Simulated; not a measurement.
`[CH3][SnH]([OH])[Br]` + `CO[SiH2]N` → `C[O][SnH]([OH])[Br]` + `C[SiH2]N`  (redistribution)

Isolated molecules relaxed with PBE0-D4/def2-TZVP; ΔE leaves out vibrations. CCSD(T)/CBS adds triple-zeta CCSD(T) − MP2 to the extrapolated MP2 energy (def2 sets, frozen cores). This one scheme is used for every species. DFT in def2-TZVPP. B3LYP here is the variant with VWN-RPA as its local correlation; programs differ in this. def2 core potentials past Kr. For Br, Sn outer-core shells are correlated without core-valence functions, which leaves a few kJ/mol of doubt a bond. Scalar relativity is left out up to krypton. Each species was taken in one conformer, which may not be the lowest.

Problem. Is it downhill or uphill in electronic energy at CCSD(T)/CBS, and by how much? (Best estimate.)

Solution. Computed: Uphill: ΔE = +19.2 kcal/mol.

Problem. What do these levels give: ωB97M-V, B2PLYP, B3LYP, CCSD/def2-TZVPP, CCSD(T)/def2-TZVPP, SCS-MP2/def2-QZVPP? (Estimate.)

Solution. The calculation gave: ωB97M-V 19.7, B2PLYP 19.6, B3LYP 19.4, CCSD/def2-TZVPP 20.5, CCSD(T)/def2-TZVPP 19.9, SCS-MP2/def2-QZVPP 19.9 kcal/mol.

Largest T1 diagnostic among the species: 0.012.

In def2-TZVPP, CCSD(T) changes the Hartree–Fock value by −1.7 kcal/mol (the triples alone add −0.6 kcal/mol) and MP2 changes it by −0.9 kcal/mol. From PBE to PBE0 (25 % exact exchange), in def2-TZVPP and without D4, ΔE moves by +1.6 kcal/mol.

Wall-clock times of runs on species here (9 to 11 atoms): PBE0-D4/def2-TZVPP single point (4 runs), 2.1 to 7 s each; PBE0-D4/def2-TZVP vibrational analysis (2 runs), 96 s to 2 min each. They ran on 2 to 4 threads of AMD EPYC 7R13 or Intel Xeon Platinum 8488C (where recorded). Some hosts were shared with other jobs. The program was a development build.
